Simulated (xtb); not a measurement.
C$_{4}$H$_{9}$S, charge -1, singlet, from a rough starting geometry (a state made from the parent by changing its charge); GFN2-xTB run with xtb.

xtb was given this input:
```
$ xtb mol.xyz --gfn 2 --chrg -1 --opt vtight --json

# file mol.xyz
14

C     -0.54166295     1.27001791    -0.51415393
C      0.16790393     0.13076853     0.34169185
C      1.36278444    -0.39116088    -0.35195699
C     -0.87305571    -0.99573255     0.52505766
S      0.52414931     0.83351245     1.97816691
H     -0.78866150     0.80319760    -1.55058755
H     -1.48466709     1.54916322    -0.07633197
H      0.09814327     2.00719460    -0.60533152
H      1.83204859    -1.10560272     0.29317059
H      1.16327404    -0.82166624    -1.29422198
H      2.04381778     0.44397375    -0.46488666
H     -1.20394955    -1.42596815    -0.41938120
H     -1.74644886    -0.70465293     1.08540677
H     -0.45381066    -1.80094096     1.12032137
```

Question: What does xtb print? Leave out banner, timings and long lists.

Answer: 
```
   ID    Z sym.   atoms
    1    6 C      1-4
    2   16 S      5
    3    1 H      6-14

           -------------------------------------------------
          |                Calculation Setup                |
           -------------------------------------------------

           -------------------------------------------------
          |                 G F N 2 - x T B                 |
           -------------------------------------------------

          ...................................................
          :                      SETUP                      :
          :.................................................:
          :  # basis functions                  35          :
          :  # atomic orbitals                  34          :
          :  # shells                           20          :
          :  # electrons                        32          :
          :  max. iterations                   250          :
          :  Hamiltonian                  GFN2-xTB          :
          :  restarted?                      false          :
          :  GBSA solvation                  false          :
          :  PC potential                    false          :
          :  electronic temp.          300.0000000     K    :
          :  accuracy                    1.0000000          :
          :  -> integral cutoff          0.2500000E+02      :
          :  -> integral neglect         0.1000000E-07      :
          :  -> SCF convergence          0.1000000E-05 Eh   :
          :  -> wf. convergence          0.1000000E-03 e    :
          :  Broyden damping             0.4000000          :
          :  net charge                         -1          :
          :  unpaired electrons                  0          :
          ...................................................

 iter      E             dE          RMSdq      gap      omega  full diag
   1    -16.6823630 -0.166824E+02  0.465E+00    5.87       0.0  T
   2    -16.8041534 -0.121790E+00  0.307E+00    4.64       1.0  T
   3    -16.8103148 -0.616142E-02  0.146E+00    4.54       1.0  T
   4    -16.8104191 -0.104290E-03  0.632E-01    4.16       1.0  T
   5    -16.8120418 -0.162269E-02  0.222E-01    4.17       1.0  T
   6    -16.8120581 -0.162998E-04  0.398E-02    4.17       1.0  T
   7    -16.8120587 -0.570571E-06  0.184E-02    4.17       1.5  T
   8    -16.8120589 -0.166077E-06  0.353E-03    4.17       7.6  T
   9    -16.8120589 -0.192718E-07  0.113E-03    4.17      23.6  T
  10    -16.8120589 -0.127561E-08  0.409E-04    4.17      65.3  T
  11    -16.8120589 -0.180577E-09  0.687E-05    4.17     388.8  T

   *** convergence criteria satisfied after 11 iterations ***

         :::::::::::::::::::::::::::::::::::::::::::::::::::::
         ::                     SUMMARY                     ::
         :::::::::::::::::::::::::::::::::::::::::::::::::::::
         :: total energy             -16.584995495345 Eh    ::
         :: gradient norm              0.167532225507 Eh/a0 ::
         :: HOMO-LUMO gap              4.168439746594 eV    ::
         ::.................................................::
         :: SCC energy               -16.812044886669 Eh    ::
         :: -> isotropic ES            0.139846131601 Eh    ::
         :: -> anisotropic ES          0.010446382150 Eh    ::
         :: -> anisotropic XC          0.011881938696 Eh    ::
         :: -> dispersion             -0.010032896899 Eh    ::
         :: repulsion energy           0.227049391325 Eh    ::
         :: add. restraining           0.000000000000 Eh    ::
         :: total charge              -1.000000000000 e     ::
         :::::::::::::::::::::::::::::::::::::::::::::::::::::

      -----------------------------------------------------------
     |                   =====================                   |
     |                        A N C O P T                        |
     |                   =====================                   |
     |               Approximate Normal Coordinate               |
     |                Rational Function Optimizer                |
      -----------------------------------------------------------
      -----------------------------------------------------------
     |                   =====================                   |
     |                        A N C O P T                        |
     |                   =====================                   |
     |               Approximate Normal Coordinate               |
     |                Rational Function Optimizer                |
      -----------------------------------------------------------

          ...................................................
          :                      SETUP                      :
          :.................................................:
          :   optimization level         verytight          :
          :   max. optcycles                   280          :
          :   ANC micro-cycles                  20          :
          :   degrees of freedom                36          :
          :.................................................:
          :   RF solver                   davidson          :
          :   write xtbopt.log                true          :
          :   linear?                        false          :
          :   energy convergence         0.1000000E-06 Eh   :
          :   grad. convergence          0.2000000E-03 Eh/α :
          :   maxmium RF displ.          1.0000000          :
          :   Hlow (freq-cutoff)         0.1000000E-01      :
          :   Hmax (freq-cutoff)         5.0000000          :
          :   S6 in model hess.         20.0000000          :
          ...................................................

generating ANC from exact Hessian ...
Using Lindh-Hessian (1995)
 Shifting diagonal of input Hessian by    1.8634507889767841E-003
 Lowest  eigenvalues of input Hessian
    0.000000    0.000000    0.000000    0.000000    0.000000    0.000000
[...]
 * total energy  :   -16.5849955 Eh     change       -0.7197798E-11 Eh
 * total energy  :   -16.6010111 Eh     change       -0.1601556E-01 Eh
 * total energy  :   -16.6027579 Eh     change       -0.1746821E-02 Eh
 * total energy  :   -16.6028948 Eh     change       -0.1369042E-03 Eh
 * total energy  :   -16.6029218 Eh     change       -0.2700815E-04 Eh
 * total energy  :   -16.6029289 Eh     change       -0.7062075E-05 Eh
 * total energy  :   -16.6029345 Eh     change       -0.5646074E-05 Eh
 * total energy  :   -16.6029389 Eh     change       -0.4399110E-05 Eh
 * total energy  :   -16.6029399 Eh     change       -0.1044928E-05 Eh
 * total energy  :   -16.6029401 Eh     change       -0.1479619E-06 Eh
 * total energy  :   -16.6029402 Eh     change       -0.6390457E-07 Eh
   *** GEOMETRY OPTIMIZATION CONVERGED AFTER 11 ITERATIONS ***
         :: total energy             -16.602940157919 Eh    ::
[...]
         :: repulsion energy           0.197831675029 Eh    ::
         :: add. restraining           0.000000000000 Eh    ::
         :: total charge              -1.000000000000 e     ::
         :::::::::::::::::::::::::::::::::::::::::::::::::::::

           -------------------------------------------------
          |                Property Printout                |
           -------------------------------------------------

    * Orbital Energies and Occupations

         #    Occupation            Energy/Eh            Energy/eV
      -------------------------------------------------------------
         1        2.0000           -0.4584334             -12.4746
       ...           ...                  ...                  ...
         4        2.0000           -0.4322847             -11.7631
         5        2.0000           -0.3753443             -10.2136
         6        2.0000           -0.3442423              -9.3673
         7        2.0000           -0.3390894              -9.2271
         8        2.0000           -0.3390843              -9.2270
         9        2.0000           -0.3157643              -8.5924
        10        2.0000           -0.3157354              -8.5916
        11        2.0000           -0.2989250              -8.1342
        12        2.0000           -0.2720614              -7.4032
        13        2.0000           -0.2720395              -7.4026
        14        2.0000           -0.2186254              -5.9491
        15        2.0000           -0.0955375              -2.5997
        16        2.0000           -0.0955352              -2.5996 (HOMO)
        17                          0.0570297               1.5519 (LUMO)
        18                          0.2159917               5.8774
        19                          0.2160026               5.8777
        20                          0.2548003               6.9335
        21                          0.2548041               6.9336
        22                          0.2650775               7.2131
        23                          0.2804514               7.6315
        24                          0.2939745               7.9995
        25                          0.2940261               8.0009
        26                          0.3428733               9.3301
        27                          0.3429292               9.3316
       ...                                ...                  ...
        34                          0.5565802              15.1453
      -------------------------------------------------------------
                  HL-Gap            0.1525649 Eh            4.1515 eV
             Fermi-level           -0.0192527 Eh           -0.5239 eV

     #   Z          covCN         q      C6AA      α(0)
     1   6 C        3.797    -0.069    21.818     6.651
     2   6 C        3.893     0.108    18.768     6.159
     3   6 C        3.797    -0.069    21.817     6.651
     4   6 C        3.797    -0.069    21.818     6.651
     5  16 S        1.094    -0.896   182.431    22.842
     6   1 H        0.924    -0.027     3.573     2.956
     7   1 H        0.925     0.013     2.849     2.640
     8   1 H        0.925     0.013     2.848     2.639
     9   1 H        0.925     0.013     2.848     2.639
    10   1 H        0.924    -0.027     3.573     2.956
    11   1 H        0.925     0.013     2.849     2.640
    12   1 H        0.924    -0.027     3.573     2.956
    13   1 H        0.925     0.013     2.849     2.640
    14   1 H        0.925     0.013     2.848     2.639

 Mol. C6AA /au·bohr⁶  :       2258.916782
 Mol. C8AA /au·bohr⁸  :      61211.867139
 Mol. α(0) /au        :         73.657075

Wiberg/Mayer (AO) data.
largest (>0.10) Wiberg bond orders for each atom

 ---------------------------------------------------------------------------
     #   Z sym  total        # sym  WBO       # sym  WBO       # sym  WBO
 ---------------------------------------------------------------------------
     1   6 C    3.994 --     2 C    0.996     8 H    0.989     7 H    0.989
                             6 H    0.982
     2   6 C    3.976 --     3 C    0.996     1 C    0.996     4 C    0.996
                             5 S    0.990
     3   6 C    3.994 --     2 C    0.996     9 H    0.989    11 H    0.989
                            10 H    0.982
     4   6 C    3.994 --     2 C    0.996    14 H    0.989    13 H    0.989
                            12 H    0.982
     5  16 S    1.075 --     2 C    0.990
     6   1 H    0.999 --     1 C    0.982
     7   1 H    1.000 --     1 C    0.989
     8   1 H    1.000 --     1 C    0.989
     9   1 H    1.000 --     3 C    0.989
    10   1 H    0.999 --     3 C    0.982
    11   1 H    1.000 --     3 C    0.989
    12   1 H    0.999 --     4 C    0.982
    13   1 H    1.000 --     4 C    0.989
    14   1 H    1.000 --     4 C    0.989
 ---------------------------------------------------------------------------

Topologies differ in total number of bonds
Writing topology from bond orders to xtbtopo.mol

molecular dipole:
                 x           y           z       tot (Debye)
 q only:       -0.801      -1.282      -3.031
   full:       -0.971      -1.565      -3.683      10.467
molecular quadrupole (traceless):
                xx          xy          yy          xz          yz          zz
 q only:        6.460      -2.084       4.379      -4.894      -7.915     -10.838
  q+dip:        8.540      -2.755       5.775      -6.461     -10.471     -14.315
   full:        8.149      -2.629       5.518      -6.170      -9.987     -13.666

optimized geometry written to: xtbopt.xyz

           -------------------------------------------------
          | TOTAL ENERGY              -16.602940157919 Eh   |
          | GRADIENT NORM               0.000069252813 Eh/α |
          | HOMO-LUMO GAP               4.151502200006 eV   |
           -------------------------------------------------

normal termination of xtb
```
